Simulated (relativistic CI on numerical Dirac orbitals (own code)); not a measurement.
**Fl72+: sensitivity of the levels to the model**

Base calculation: Dirac-Coulomb-Breit CI, KLI orbitals optimised for each configuration, model QED (radiative potential, 1s self-energy scaled to tabulated hydrogen-like ionisation energies up to Z = 110 and extrapolated), unscaled Slater integrals.

Configurations in the expansion (outside the closed core [Ar] 3d10): 4s²4p⁶4d⁶, 4s²4p⁶4d⁵4f, 4s²4p⁵4d⁷, 4s²4p⁵4d⁶4f, 4s4p⁶4d⁷, 4s4p⁶4d⁶4f, 4s²4p⁶4d⁵5s, 4s²4p⁶4d⁴4f5s, 4s²4p⁶4d⁵5d, 4s²4p⁶4d⁵6s, 4s4p⁶4d⁶5s, 4p⁶4d⁸, 4p⁵4d⁹, 4p⁵4d⁸4f, 4s²4p⁶4d⁴5s², 4s²4p⁶4d³4f5s², 4s²4p⁵4d⁴4f5s², 4s4p⁶4d⁴4f5s². Double excitations out of closed p, d and f shells are left out; levels of such configurations are missing from the list, as are those of other unlisted configurations, and high levels can miss mixing partners.

Variants: (1) valence Slater integrals scaled by 0.9; (2) QED terms removed; (3) only the first configuration. Shifts of the energy above 4s²4p⁶4d⁶ ³F4, in eV, for the lowest level and the first level of each name with at least 55 % of one term (blank where a level changes its place among those of its configuration and J or its character, or is not in the variant):

| Level | Base | Δ(1) | Δ(2) | Δ(3) |
| --- | --- | --- | --- | --- |
| 4s²4p⁶4d⁶ ³F4 | 0.000 | 0.000 | 0.000 | 0.000 |
| 4s²4p⁶4d⁶ ³P0 | 23.045 | -2.225 | -0.002 | -1.193 |
| 4s²4p⁶4d⁶ ³H6 | 170.067 | -0.113 | -0.289 | +0.417 |
| 4s²4p⁶4d⁶ ³G5 | 170.075 | -0.091 | -0.289 | +0.204 |
| 4s²4p⁶4d⁶ ³P1 | 188.635 | -1.855 | -0.289 | -0.583 |
| 4s²4p⁶4d⁶ ³F3 | 189.340 | -1.992 | -0.288 | -0.476 |
| 4s²4p⁶4d⁶ ⁵D2 | 332.369 | +0.747 | -0.580 | -0.552 |
| 4s²4p⁶4d⁶ ⁵D0 | 334.399 | +0.499 | -0.581 | -0.961 |
| 4s²4p⁶4d⁶ ³H5 | 339.653 | -0.070 | -0.580 | -0.145 |
| 4s²4p⁶4d⁶ ¹I6 | 342.015 | -0.350 | -0.579 | +0.047 |
| 4s²4p⁶4d⁶ ¹S0 | 388.894 | -5.028 | -0.577 | -1.658 |
| 4s²4p⁵4d⁷ ³P°0 | 506.495 | +1.867 | +1.608 |  |

At this charge energies of transitions that change n are usually good to better than 1 %, and those within a shell (Δn = 0) to a few per cent.

Ionisation energy from the two ground configurations alone: base 5508.06 eV.

LS names give the leading component of a level, which can be under half, so a name can repeat, a term be missing and a line seem to break the LS rules.

Time and hardware: 4 timed runs behind this needed 0.07 to 11 s of wall time each, on one thread of Arm Neoverse V1. The hosts were shared with other jobs, which can slow a run.
